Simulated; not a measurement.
**Cost against result**

Saddle point of CH6O2SSi, singlet (CH₄OSSi ([O][C]([SiH3])[SH]) + H₂O → CH₄OSSi ([OH][C]([SiH3])[S]) + H₂O; bonds formed: H1–O7, O5–H6; bonds broken: H1–S2, H6–O7), PBE0-D4/def2-TZVP structure:

```tsv
atom	x (Å)	y (Å)	z (Å)
H1	0.0066	-2.1299	-0.0556
S2	-0.7744	-1.0511	-1.0584
C3	-0.0308	0.2060	-0.1679
Si4	-0.3994	2.0177	-0.6614
O5	0.7440	0.0324	0.8015
H6	0.8866	-1.3291	1.0145
O7	0.7516	-2.3889	0.8406
H8	-1.2586	2.0614	-1.8670
H9	0.8988	2.6917	-0.9120
H10	-1.0818	2.6598	0.4904
H11	0.2574	-2.7702	1.5754
```

Barriers are electronic and count from the start structure reached by relaxing down the imaginary mode.

Program: an electronic-structure code. Basis: as named in each row. Cores are frozen in the correlated methods. B3LYP uses VWN-RPA correlation. Extrapolation: Hartree–Fock as exp(−7.88 √X), correlation as X^−2.97.

Times are rough, for one single point on 8 threads of a shared host (Intel Xeon 6975P-C).

The estimate by CCSD(T) at an estimated basis limit (MP2 extrapolated from triple and quadruple zeta, plus CCSD(T) − MP2 in triple zeta) is 0.532 eV.

| method | basis | time (s) | barrier (eV) | method less estimate |
| --- | --- | --- | --- | --- |
| HF | STO-3G | under 1 | 0.722 | 0.191 |
| PBE-D4 | STO-3G | under 1 | -1.116 | -1.647 |
| SPW92 | def2-SVP | under 1 | -0.267 | -0.799 |
| B3LYP-D4 | 6-31G | under 1 | 0.136 | -0.396 |
| PBE-D4 | def2-SVP | under 1 | 0.100 | -0.432 |
| PBE0-D4 | def2-SVP | under 1 | 0.235 | -0.297 |
| SPW92 | def2-TZVPP | under 1 | -0.118 | -0.649 |
| PBE-D4 | def2-TZVPP | under 1 | 0.237 | -0.295 |
| BLYP-D4 | def2-TZVPP | under 1 | 0.398 | -0.133 |
| B3LYP-D4 | def2-TZVPP | 1 | 0.470 | -0.062 |
| BHLYP-D4 | def2-TZVPP | 1 | 0.625 | 0.093 |
| PBE0-D4 | def2-TZVPP | 1 | 0.349 | -0.182 |
| CAM-B3LYP-D4 | def2-TZVPP | 1 | 0.476 | -0.056 |
| wB97M-V | def2-SVP | 1 | 0.361 | -0.170 |
| r2SCAN-D4 | def2-TZVPP | 1 | 0.294 | -0.238 |
| r2SCAN0-D4 | def2-TZVPP | 1 | 0.380 | -0.151 |
| CCSD(T) | def2-SVP | 2 | 0.564 | 0.033 |
| RPA on PBE | def2-TZVPP | 2 | 0.533 | 0.001 |
| B2PLYP | def2-TZVPP | 2 | 0.489 | -0.042 |
| PBE-QIDH | def2-TZVPP | 2 | 0.422 | -0.110 |
| B97M-V | def2-TZVPP | 2 | 0.529 | -0.003 |
| wB97X-V | def2-TZVPP | 2 | 0.517 | -0.015 |
| wB97M-V | def2-TZVPP | 2 | 0.506 | -0.025 |
| MP2 | def2-QZVPP | 8 | 0.432 | -0.100 |
| CCSD(T) | def2-TZVPP | 25 | 0.534 | 0.003 |

All methods are single points on the PBE0-D4 structures; a negative value means that the method puts the saddle structure below the start.

The T1 diagnostic stays at or below 0.018.

Labels in which every atom is bracketed show which atoms are joined, not bond orders.
